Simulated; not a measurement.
Values are calculated unless marked as measured or tabulated.
Problem. Coulomb parameter of the 6d shell of the bohrium ion Bh3+ in the model configuration [Rn] 5f14 6d3 7p1, as a second difference U = [E(n + 0.25) + E(n - 0.25) - 2 E(n)] / (0.25)^2 with all orbitals relaxed. "Bare": the charge of the atom changes with n. "Screened": the 7p shell takes up the change at fixed total charge, which measures U(6d,6d) + U(7p,7p) - 2 U(6d,7p). Code: a radial shooting solver on a logarithmic mesh with Libxc functionals. Model: Dirac Kohn-Sham, LDA (Slater exchange, Perdew-Wang correlation), spin-unpolarised, spherical densities, point nucleus; open shells are shared between the two j in proportion to 2j + 1. Estimate both.

Solution. U(bare) = 11.085 eV, U(screened by 7p) = 1.305 eV.

Cost: 5 timed runs behind this took 0.23 s of wall time each, on one thread (processor not recorded).
